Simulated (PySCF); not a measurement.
Job file and geometry (Å, from GFN2-xTB) of an NMR shielding run on SMILES C[CH2][GeH2][Si@@H](C)N[SiH3], C₃H₁₅GeNSi₂, PySCF 2.14.0, density-fitted response routines, GIAO PBE0/pcSseg-1 NMR shielding, non-relativistic, gas phase; density fitting, a coarse starting grid and PySCF grid level 2 are the driver's defaults:

```
$ OMP_NUM_THREADS=1 python probes_run.py task.json out

{"job": {"kind": "nmr", "xc": "PBE0", "basis": "pcSseg-1"}, "charge": 0, "multiplicity": 1}
C     -2.124572    -0.656048     0.783551
C     -1.587346    -1.582855    -0.298606
Ge    -0.470773    -0.595111    -1.619040
Si     1.019212     0.995837    -0.751868
C      0.143218     2.662474    -0.501853
N      1.566260     0.480413     0.813197
Si     2.161205    -1.061199     1.332535
H     -2.759073    -1.195907     1.486061
H     -1.300588    -0.211427     1.339227
H     -2.713149     0.147466     0.341949
H     -2.416559    -2.072369    -0.812912
H     -0.989437    -2.369713     0.163389
H     -1.448317     0.055922    -2.582257
H      0.165732    -1.634465    -2.522606
H      2.163878     1.202068    -1.662525
H     -0.663526     2.582353     0.221755
H     -0.287375     3.004322    -1.437935
H      0.826357     3.430977    -0.153447
H      1.777041     1.234155     1.448540
H      3.623484    -1.037859     1.446393
H      1.566056    -1.333463     2.645870
H      1.737860    -2.026184     0.319730
```

**Question.** What does the program print?

**Answer.** 
```
coarse grid: 77984 points
cycle   1  E = -2833.0344297693  dE = -4.195e-01  |g| = 1.007e+00  |ddm| = 4.182e+00
cycle   2  E = -2832.9502268477  dE =  8.420e-02  |g| = 1.130e+00  |ddm| = 1.348e+00
cycle   3  E = -2833.1444923719  dE = -1.943e-01  |g| = 1.569e-01  |ddm| = 9.500e-01
cycle   4  E = -2833.1496724983  dE = -5.180e-03  |g| = 5.864e-02  |ddm| = 1.911e-01
cycle   5  E = -2833.1502676493  dE = -5.952e-04  |g| = 9.740e-03  |ddm| = 5.225e-02
cycle   6  E = -2833.1502905670  dE = -2.292e-05  |g| = 2.165e-03  |ddm| = 1.232e-02
cycle   7  E = -2833.1502915867  dE = -1.020e-06  |g| = 8.781e-04  |ddm| = 2.539e-03
final grid: 162088 points
cycle   8  E = -2833.1503253797  dE =  1.350e-08  |g| = 1.143e-03  |ddm| = 3.602e-03
cycle   9  E = -2833.1503251045  dE =  2.752e-07  |g| = 1.573e-03  |ddm| = 2.444e-03
cycle  10  E = -2833.1503256953  dE = -5.908e-07  |g| = 8.712e-05  |ddm| = 1.401e-03
cycle  11  E = -2833.1503256969  dE = -1.594e-09  |g| = 1.888e-05  |ddm| = 8.942e-05
cycle  12  E = -2833.1503256969  dE = -6.457e-11  |g| = 4.189e-06  |ddm| = 2.384e-05
converged SCF energy = -2833.1503256969

GIAO shielding tensors (ppm)
atom      isotropic    diamagn.    paramagn.     s11        s22        s33       span
  0 C      172.185     250.627     -78.443    162.509    167.780    186.265     23.755
  1 C      177.295     252.260     -74.965    170.068    177.492    184.325     14.257
  2 Ge    1602.039    2759.631   -1157.592   1526.193   1551.338   1728.586    202.393
  3 Si     366.609     880.305    -513.696    320.457    360.564    418.807     98.349
  4 C      184.949     254.197     -69.247    173.107    189.397    192.344     19.237
  5 N      262.525     325.115     -62.591    237.470    251.369    298.735     61.265
  6 Si     403.891     879.880    -475.989    364.429    381.248    465.996    101.567
  7 H       30.253      29.733       0.520     24.955     27.058     38.747     13.792
  8 H       30.229      34.269      -4.040     24.610     31.079     34.999     10.389
  9 H       30.601      32.380      -1.779     26.428     29.195     36.181      9.753
 10 H       30.514      30.802      -0.287     24.912     28.233     38.399     13.487
 11 H       30.454      33.069      -2.615     26.409     28.351     36.603     10.194
 12 H       28.300      31.689      -3.389     22.122     23.108     39.671     17.550
 13 H       27.916      31.140      -3.224     21.719     22.120     39.909     18.190
 14 H       26.280      28.834      -2.554     22.724     24.127     31.988      9.263
 15 H       31.211      33.250      -2.039     26.896     30.391     36.347      9.451
 16 H       31.480      30.181       1.299     26.455     29.303     38.682     12.227
 17 H       31.099      29.236       1.863     26.406     28.141     38.750     12.343
 18 H       32.642      32.803      -0.161     22.538     31.109     44.278     21.740
 19 H       26.837      28.155      -1.319     22.751     24.551     33.207     10.456
 20 H       26.842      29.656      -2.815     23.064     24.992     32.469      9.405
 21 H       27.048      31.148      -4.100     23.080     28.460     29.604      6.524
```

Relativistic effects, spin–orbit coupling among them, are left out; they matter for Ge and for the light atoms bonded to it.

Size and cost of the density-fitted run: 232 basis functions, 87 s wall time on 1 thread of an Arm Neoverse N1, shared host; peak memory 1.1 GiB.
